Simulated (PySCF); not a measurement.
C2H7FSi3, SMILES F[SiH2]C#C[SiH2][SiH3].

The structure is a stationary point at r2SCAN-D4/def2-SVP. This is a generated structure with no PubChem entry under its InChIKey; it may be hypothetical.

Two levels are set side by side: PBE/def2-TZVP (PySCF) and HF/def2-TZVP (PySCF). Same geometry, gas phase. Differences are taken from unrounded values.

```tsv
quantity	HF
orbital gap (eV)	12.61
highest occupied level (eV)	-10.56
lowest empty level (eV)	2.05
dipole moment (D)	1.65
mean polarisability (bohr³)	98.0
```

Task: What does PBE give, and how far is it from HF? (Estimate from the structure and the level; the computed values follow.)

Result: 
| quantity | PBE | PBE minus HF |
|---|---|---|
| orbital gap (eV) | 4.73 | -7.88 |
| highest occupied level (eV) | -6.98 | 3.58 |
| lowest empty level (eV) | -2.25 | -4.30 |
| dipole moment (D) | 1.48 | -0.17 |
| mean polarisability (bohr³) | 112.6 | 14.6 |

Without exact exchange PBE keeps part of each electron's self-repulsion, which lifts occupied levels and narrows the gap. PBE's more diffuse valence density responds more strongly to a field. Differences between two approximate levels are no errors against the true value.

Rough cost on one machine, each run with all the roots and properties that it gave: HF against PBE about 1/2.
